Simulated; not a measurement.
InH2(iPr) (C3H9In), relaxed as a singlet with RKS PBE-D4/def2-SVP, starting from the GFN2-xTB geometry. Force threshold 0.02 eV/Å.

In the def2 sets In takes a core potential; there is no spin–orbit coupling. Another isomer (singlet) lies 0.62 eV lower at PBE0-D4/def2-TZVP; other spin states weren't run for this one.

Start:

```xyz
13

C     0.1342   -0.4821    0.1776
C     1.1431    0.4322    0.8589
C     0.4321   -0.6076   -1.3112
In   -1.9379    0.3932    0.4639
H    -3.3652   -0.4114    1.1293
H    -2.2831    2.0598    0.0150
H     0.1526   -1.4736    0.6430
H     0.9878    0.4442    1.9405
H     1.0428    1.4545    0.4846
H     2.1643    0.1002    0.6593
H     1.4526   -0.9636   -1.4704
H    -0.2568   -1.3093   -1.7880
H     0.3335    0.3634   -1.8026
```

```json
{"step": "1", "energy (eV)": "-8423.5214", "largest force component (eV/Å)": "0.645", "SCF passes": "18"}
{"step": "2", "energy (eV)": "-8423.5908", "largest force component (eV/Å)": "0.270", "SCF passes": "18"}
{"step": "3", "energy (eV)": "-8423.6136", "largest force component (eV/Å)": "0.091", "SCF passes": "19"}
{"step": "4", "energy (eV)": "-8423.6155", "largest force component (eV/Å)": "0.036", "SCF passes": "20"}
{"step": "5", "energy (eV)": "-8423.6159", "largest force component (eV/Å)": "0.011", "SCF passes": "20"}
```

Force components are those of the run's own axes.

End:

```xyz
13

C     0.099   -0.443    0.181
C     1.132    0.447    0.879
C     0.391   -0.596   -1.316
In   -1.941    0.382    0.466
H    -3.283   -0.535    1.130
H    -2.208    2.051   -0.023
H     0.098   -1.447    0.656
H     0.975    0.507    1.977
H     1.121    1.486    0.484
H     2.165    0.057    0.722
H     1.419   -0.995   -1.482
H    -0.310   -1.293   -1.822
H     0.341    0.377   -1.852
```

By distances, no bond broke or formed. The bond that changes most is C1–In4, from 2.27 to 2.22 Å (atoms count from 1).

No frequencies were taken in this run, so the end may be a saddle point.

It took 6 s on 2 threads of Intel Xeon Platinum 8488C on a shared host.
